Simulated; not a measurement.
The selenium ion Se3+, 31 electrons, occupied as [Ar] 3d10 4s2 4p1. Method: scalar-relativistic Kohn-Sham, PBE, spin-polarised, spherical densities, finite nucleus; open shells are filled with parallel spins first; Fermi nuclear charge, rms radius 4.14 fm; computed with a radial shooting solver on a logarithmic mesh with Libxc functionals.

Radial electron density D(r) = 4 pi r^2 rho(r):

```
   r/bohr * D(r) (the largest magnitude, 49.7, reaches the edge; | marks zero)
 0.001479 |*
 0.001695 |*
 0.001942 | *
 0.002243 | *
 0.002569 | *
 0.002944 |  *
 0.003372 |   *
 0.003895 |    *
 0.004462 |     *
 0.005112 |       *
 0.005857 |         *
 0.006764 |           *
 0.007749 |              *
 0.008878 |                 *
  0.01017 |                    *
  0.01175 |                        *
  0.01346 |                            *
  0.01542 |                                *
  0.01767 |                                    *
   0.0204 |                                        *
  0.02337 |                                           *
  0.02678 |                                             *
  0.03068 |                                              *
  0.03515 |                                             *
  0.04059 |                                           *
  0.04651 |                                         *
  0.05328 |                                       *
  0.06104 |                                     *
   0.0705 |                                     *
  0.08077 |                                        *
  0.09254 |                                            *
    0.106 |                                                *
   0.1224 |                                                     *
   0.1403 |                                                      *
   0.1607 |                                                    *
   0.1841 |                                              *
   0.2126 |                                       *
   0.2436 |                                *
   0.2791 |                             *
   0.3198 |                             *
   0.3693 |                               *
   0.4231 |                                   *
   0.4847 |                                   *
   0.5554 |                                 *
   0.6363 |                           *
   0.7348 |                    *
   0.8419 |              *
   0.9645 |         *
    1.105 |     *
    1.276 |   *
    1.462 |  *
    1.675 |  *
    1.919 | *
    2.216 |*
    2.539 |*
    2.909 *
    3.333 *
    3.849 *
     4.41 *
    5.052 *
    5.788 *
```

D(r) has 3 maxima, at r = 0.0309, 0.139, 0.469 bohr, and minima at 0.0646, 0.298 bohr, inside which lie 2.08, 10.99 electrons.

Timing: the calculation behind this needed 0.18 s (wall time) on one thread (processor not recorded).
